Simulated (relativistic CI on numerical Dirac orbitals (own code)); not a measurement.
**Ac²³⁺: computed level list**

Method of calculation: Dirac-Coulomb-Breit CI, orbitals from a KLI potential per configuration, model QED, unscaled Slater integrals (own radial code, finite nucleus).

Configurations in the expansion (outside the closed core [Kr] 4d10): 4f¹⁴5s²5p⁴, 4f¹⁴5s5p⁵, 4f¹⁴5s²5p³5d, 4f¹⁴5p⁶, 4f¹⁴5s5p⁴5d, 4f¹⁴5s²5p³5f, 4f¹³5s²5p⁵, 4f¹⁴5s5p⁴5f, 4f¹⁴5s²5p³5g, 4f¹⁴5p⁵5d, 4f¹⁴5s²5p³6s, 4f¹⁴5s5p³5d², 4f¹⁴5s5p⁴5g, 4f¹⁴5s²5p²5d5f, 4f¹⁴5s²5p³6p, 4f¹³5s²5p⁴5d, 4f¹⁴5p⁵6s, 4f¹⁴5s5p⁴6s, 4f¹⁴5s²5p³6d, 4f¹⁴5s5p³5d6s, 4f¹⁴5s²5p²5f6s, 4f¹⁴5s²5p²5d², 4f¹⁴5s²5p5d³, 4f¹⁴5s5p²5d³, 4f¹⁴5s²5p5d²5f, 4f¹⁴5s5p²5d²5f, 4f¹⁴5p⁴5d², 4f¹⁴5p³5d³, 4f¹⁴5p³5d²5f, 4f¹³5p⁵5d², 4f¹⁴5s²5p²5d6s, 4f¹⁴5s²5p5d²6s, 4f¹⁴5s5p²5d²6s, 4f¹⁴5s²5p5d5f6s, 4f¹⁴5s5p²5d5f6s, 4f¹⁴5p⁵5f, 4f¹³5p⁶5f, 4f¹⁴5s²5p²6s², 4f¹⁴5s²5p5d6s², 4f¹⁴5s5p²5d6s², 4f¹⁴5s²5p5f6s², 4f¹⁴5s5p²5f6s². Double excitations out of closed p, d and f shells are left out; levels of such configurations are missing from the list, as are those of other unlisted configurations, and high levels can miss mixing partners. These lack a partner that the ground configuration has and come out too high: 4f¹³5s²5p⁴5d, 4f¹⁴5s²5p³5g, 4f¹⁴5s5p⁴5g, 4f¹⁴5s²5p³6p, 4f¹⁴5s²5p³6d.

The lowest level is 4f¹⁴5s²5p⁴ ³P2, with 69 % of that term; Hund's rules for 4f¹⁴5s²5p⁴ give ³P with J = 2, in agreement.

```
No.  Configuration  Term  J  E (cm⁻¹)   %  Lifetime (s)      jj configuration (%)
  1     4f¹⁴5s²5p⁴    ³P  2         0  69                            5p3/2^2 (99)
  2     4f¹⁴5s²5p⁴    ¹S  0     43013  61      2.20e-01              5p3/2^2 (99)
  3     4f¹⁴5s²5p⁴    ³P  1    412403  99      6.87e-07        5p1/2 5p3/2^3 (99)
  4     4f¹⁴5s²5p⁴    ¹D  2    433869  69      1.22e-06        5p1/2 5p3/2^3 (99)
  5   4f¹⁴5s²5p³5d   ³F°  2    738940  30      1.64e-10          5p3/2 5d3/2 (97)
  6   4f¹⁴5s²5p³5d   ³D°  1    750695  28      8.49e-11          5p3/2 5d3/2 (94)
  7   4f¹⁴5s²5p³5d   ³P°  0    751952  58      3.72e-08          5p3/2 5d3/2 (98)
  8   4f¹⁴5s²5p³5d   ³F°  3    755917  28      1.06e-07          5p3/2 5d3/2 (92)
  9   4f¹⁴5s²5p³5d   ³P°  2    818158  28      4.05e-11          5p3/2 5d5/2 (77)
 10   4f¹⁴5s²5p³5d   ³F°  4    820700  48      2.00e-04          5p3/2 5d5/2 (98)
 11     4f¹⁴5s²5p⁴    ³P  0    864107  61      2.82e-07              5p3/2^4 (98)
 12   4f¹⁴5s²5p³5d   ³D°  3    887174  35      3.08e-12          5p3/2 5d5/2 (88)
 13   4f¹⁴5s²5p³5d   ³P°  1    896935  31      5.69e-12          5p3/2 5d5/2 (87)
 14      4f¹⁴5s5p⁵   ³P°  2    929391  70      3.80e-12           5s 5p3/2^3 (70)
 15      4f¹⁴5s5p⁵   ¹P°  1    980164  39      2.76e-12           5s 5p3/2^3 (73)
 16   4f¹⁴5s²5p³5d   ³D°  1   1130916  47      3.02e-11  5p1/2 5p3/2^2 5d3/2 (95)
 17   4f¹⁴5s²5p³5d   ⁵D°  0   1131128  49      1.23e-10  5p1/2 5p3/2^2 5d3/2 (93)
 18   4f¹⁴5s²5p³5d   ³F°  2   1131861  44      1.52e-10  5p1/2 5p3/2^2 5d3/2 (96)
 19   4f¹⁴5s²5p³5d   ³F°  3   1148483  36      9.03e-11  5p1/2 5p3/2^2 5d3/2 (93)
 20   4f¹⁴5s²5p³5d   ³G°  4   1169745  51      3.41e-06  5p1/2 5p3/2^2 5d3/2 (97)
 21   4f¹⁴5s²5p³5d   ³F°  2   1195317  61      1.51e-11  5p1/2 5p3/2^2 5d3/2 (93)
 22   4f¹⁴5s²5p³5d   ³D°  3   1204821  59      2.79e-11  5p1/2 5p3/2^2 5d5/2 (95)
 23   4f¹⁴5s²5p³5d   ⁵D°  4   1208212  51      9.24e-07  5p1/2 5p3/2^2 5d5/2 (98)
 24   4f¹⁴5s²5p³5d   ³D°  1   1225098  40      1.29e-11  5p1/2 5p3/2^2 5d5/2 (83)
 25   4f¹⁴5s²5p³5d   ¹S°  0   1225422  40      2.16e-10  5p1/2 5p3/2^2 5d5/2 (77)
 26   4f¹⁴5s²5p³5d   ³F°  4   1234873  68      3.34e-06  5p1/2 5p3/2^2 5d5/2 (97)
 27   4f¹⁴5s²5p³5d   ³P°  2   1236933  40      9.07e-13  5p1/2 5p3/2^2 5d3/2 (86)
 28   4f¹⁴5s²5p³5d   ³D°  3   1237186  48      9.13e-13  5p1/2 5p3/2^2 5d3/2 (88)
 29   4f¹⁴5s²5p³5d   ³P°  1   1241187  43      8.88e-13  5p1/2 5p3/2^2 5d3/2 (83)
 30   4f¹⁴5s²5p³5d   ³G°  5   1242112  99      3.42e-06  5p1/2 5p3/2^2 5d5/2 (99)
```

Energies count from the lowest computed level; ° marks odd parity; lifetimes are radiative, by E1, M1, E2, M2, E3 decay to levels of this space only. Filled j subshells are mostly left out of the jj labels.

The mean weight of the leading LS term, summed over parents, in these 30 levels is 51 %, and that of the leading jj configuration (from the same eigenvectors) 91 %, so jj coupling describes them better and the LS labels are nominal.

At this charge energies of transitions that change n are usually good to better than 1 %, and those within a shell (Δn = 0) to a few per cent.

LS names give the leading component of a level, which can be under half, so a name can repeat, a term be missing and a line seem to break the LS rules.

The calculation behind this took 15 s on one thread of AMD EPYC 7B13 (Zen 3). The host was shared, so the time is rough.
